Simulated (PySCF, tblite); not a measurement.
Isomers of C7H6OS, one GFN2-xTB conformer each. Single-point energies are computed at PBE0/pcSseg-1 (PySCF, gas phase, no added dispersion term), electronic only.

```csv
SMILES,GFN2-xTB relative energy (kJ/mol)
O=Cc1ccccc1S,47.7
Cc1cc2occc2s1,0.0
```

Conformers: `[O:1]=[CH:2][c:3]1[cH:4][cH:5][cH:6][cH:7][c:8]1[SH:9]` with O1–C2–C3–C4 180°, C7–C8–S9–H 180°.

Question: What does PBE0/pcSseg-1 give for the same structures?

Answer: 
| SMILES | PBE0/pcSseg-1 E (Eh) | PBE0/pcSseg-1 (kJ/mol) | GFN2-xTB (kJ/mol) | point group |
| --- | --- | --- | --- | --- |
| O=Cc1ccccc1S | -743.16841 | 0.0 | 47.7 | Cs |
| Cc1cc2occc2s1 | -743.14470 | 62.2 | 0.0 | Cs |

GFN2-xTB puts Cc1cc2occc2s1 lowest instead. As drawn, the lower has a C=O bond and an S–H bond, which the higher lacks.

Question: Which frontier levels, dipoles and rotational constants go with these structures?

Answer: 
```
       SMILES  HOMO (eV, PBE0/pcSseg-1)  LUMO (eV)  dipole (D)      A, B, C (MHz)
 O=Cc1ccccc1S                     -6.61      -2.17        3.30  2221, 1322, 828.6
Cc1cc2occc2s1                     -6.00      -0.47        0.48  3609, 1142, 872.0
```

Question: What happens when harmonic zero-point energies from GFN2-xTB frequencies are added?

Answer: 
```
       SMILES  ZPE (kJ/mol)  electronic (kJ/mol)  with ZPE (kJ/mol)
 O=Cc1ccccc1S         276.0                  0.0                0.0
Cc1cc2occc2s1         286.1                 62.2               72.3
```

The zero-point energies span 10.1 kJ/mol. The order is unchanged.

Wall time of the runs with 15 atoms in the input: PBE0/pcSseg-1 NMR shielding in PySCF (2 runs), 50 to 56 s each. They ran on one thread of Arm Neoverse N1. The hosts were shared with other jobs, which can slow a run.
